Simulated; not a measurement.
Cartesian coordinates (Å):
```xyz
9

O      1.1997    -0.4598     1.4219
Si     1.0302    -0.0578    -0.0862
C     -0.8689     0.1557    -0.3433
O     -1.4631    -0.1256     0.9278
H      1.6946     1.2264    -0.5398
H      1.5173    -1.0471    -1.1255
H     -1.2773    -0.5309    -1.0963
H     -1.1450     1.1706    -0.6580
H     -0.6874    -0.3316     1.4995
```
Charge -1, spin multiplicity 1.

These are frozen-core CCSD(T)/def2-TZVPD // CAM-B3LYP-D3(BJ)/def2-TZVPD values and carry that method's errors.

- HF energy: -479.56525 Ha
- MP2 correlation energy: -0.79393 Ha

**Question.** Estimate the CCSD correlation energy, the (T) correction, the total energy and the T1 diagnostic.

**Answer.** 
The CCSD correlation energy comes out as -0.81923 Ha and the (T) correction comes out as -0.03289 Ha. The CCSD(T) total energy comes out as -480.41737 Ha and the T1 diagnostic is 0.015.
